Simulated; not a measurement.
Species: Th II. Configuration: [Rn] 6d1 7p2 (not the ground configuration).

Method: Dirac Kohn-Sham, PBEsol, spin-unpolarised, spherical densities, finite nucleus; open shells fill j = l - 1/2 first; Fermi nuclear charge, rms radius 5.7848 fm; computed with a radial shooting solver on a logarithmic mesh with Libxc functionals.

Energy parts (eV):
part                       energy
total                  -721511.04
kinetic                 872393.09
electron-nucleus      -1850927.52
Hartree                 269332.19
exchange-correlation    -12308.81

Orbitals (lengths in bohr, moments of r in powers of bohr; <r^-3> diverges for s and p1/2; r(max) is where P^2 peaks; r(90%) holds 90 % of the orbital's charge):
orbital  occ.  eigenvalue (eV)  r(90%)    r(max)  <r^-3>      <r^2>  small-component weight
1s1/2       2        -109638.0  0.0261  0.008456       -  0.0002789                1.21e-01
2s1/2       2        -20318.42  0.0924   0.05022       -   0.004122                2.84e-02
2p1/2       2        -19598.48  0.0801   0.03602       -   0.002850                2.85e-02
2p3/2       4        -16167.72  0.0933   0.04470   32610   0.004018                2.43e-02
3s1/2       2        -5098.219   0.225    0.1416       -    0.02666                9.70e-03
3p1/2       2        -4766.803   0.216    0.1312       -    0.02398                9.67e-03
3p3/2       4        -3981.146   0.241    0.1485    8010    0.03014                8.43e-03
3d3/2       4        -3444.566   0.216    0.1144    1422    0.02268                8.33e-03
3d5/2       6        -3283.252   0.223    0.1190    1108    0.02433                8.01e-03
4s1/2       2        -1287.904   0.475    0.3156       -     0.1244                3.49e-03
4p1/2       2        -1138.879   0.479    0.3117       -     0.1244                3.39e-03
4p3/2       4        -936.2988   0.530    0.3456    2085     0.1526                2.91e-03
4d3/2       4        -695.6695   0.541    0.3338   345.2     0.1531                2.71e-03
4d5/2       6        -658.1843   0.556    0.3436   261.9     0.1622                2.59e-03
4f5/2       6        -342.4638   0.572    0.2941   63.49     0.1589                2.25e-03
4f7/2       8        -332.9066   0.580    0.2984   59.58     0.1635                2.20e-03
5s1/2       2        -290.7211   0.987    0.6610       -     0.5451                1.09e-03
5p1/2       2        -233.8140    1.04    0.6818       -     0.5962                1.00e-03
5p3/2       4        -187.2850    1.15    0.7538   477.1     0.7324                8.42e-04
5d3/2       4        -103.6675    1.33    0.8216   64.16     0.9480                6.57e-04
5d5/2       6         -96.8190    1.37    0.8457   48.07      1.008                6.22e-04
6s1/2       2         -54.7031    2.17     1.414       -      2.619                2.70e-04
6p1/2       2         -38.1607    2.44     1.543       -      3.257                2.18e-04
6p3/2       4         -30.1143    2.75     1.725   80.57      4.119                1.74e-04
6d3/2       1         -11.1368    4.10     2.271   6.418      8.569                8.55e-05
6d5/2       0         -10.4639    4.26     2.356   4.691      9.271                7.91e-05
7p1/2       2          -7.5311    6.23     3.948       -      21.27                3.44e-05
7p3/2       0          -6.4546    6.87     4.396   11.08      25.98                2.87e-05

The highest occupied level is 7p1/2 at -7.531 eV. The configuration is held as typed, so some empty levels lie below it. The electron density at the nucleus is 5.209e+06 e/bohr^3. Summed over all electrons, <r^2> = 99.83 bohr^2, which gives a Langevin (diamagnetic) susceptibility term of -79.1 x 10^-6 cm^3/mol. The density falls to 0.001 e/bohr^3 at r = 5.46 bohr.

Run time: the run behind this needed 0.26 s of wall time on one thread (processor not recorded).
